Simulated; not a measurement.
Ideal-gas functions of C₂H₃FSe (`FCC=[Se]`) at 298.15 K and 1 bar, from a frequency run at PBE0-D4/def2-TZVP.

Molar mass 125.0 g/mol, point group Cs (symmetry number 1), electronic degeneracy 1, moments of inertia 35.055, 209.354, 241.252 u Å². Harmonic wavenumbers (cm⁻¹, unscaled): 173, 193, 593, 697, 783, 991, 1025, 1184, 1259, 1334, 1394, 1451, 3004, 3037, 3120.

Use S(trans) = R[1.5 ln M + 2.5 ln T − 1.1517]; rotational temperatures θ = 24.2544 K / I; S(rot) = R[ln(√π/σ · √(T³/θAθBθC)) + 1.5]; for each mode x = 1.438777 ν̃/T, S = R[x/(eˣ − 1) − ln(1 − e⁻ˣ)] and H = RT x/(eˣ − 1); 1 cm⁻¹ = 0.0119627 kJ/mol; R = 8.31446 J/(mol·K).

Question: By hand: the entropy, in J/(mol·K).

Answer: Translation 169.1. Rotation: θ = 0.6919, 0.1159, 0.1005 K, giving 108.3. Vibration, mode by mode: 10.05, 9.20, 1.93, 1.30, 0.93, 0.41, 0.35, 0.18, 0.14, 0.10, 0.08, 0.06, 0.00, 0.00, 0.00, in all 24.7. Electronic 0.0. Sum 302.1 J/(mol·K).

Question: By hand: H − E and G − E in kJ/mol, counted from the electronic energy.

Answer: Zero-point energy ½ × 20238 × 0.0119627 = 121.1; thermal vibration 4.4; translation, rotation and pV give 4 RT = 9.9. H − E = 135.4 kJ/mol, and G − E = 135.4 − 298.15 × 302.1/1000 = 45.3 kJ/mol.

Vibration gives 8 % of the entropy. The sum counts one conformer and one mirror image; others add a mixing term.

Wall-clock times of runs on this molecule (7 atoms): PBE0-D4/def2-TZVP relaxation, 22 s; PBE0-D4/def2-TZVP vibrational analysis, 1.8 min. They ran on 2 threads of Arm Neoverse V1. The hosts were shared, so the times are rough. The program was a development build.
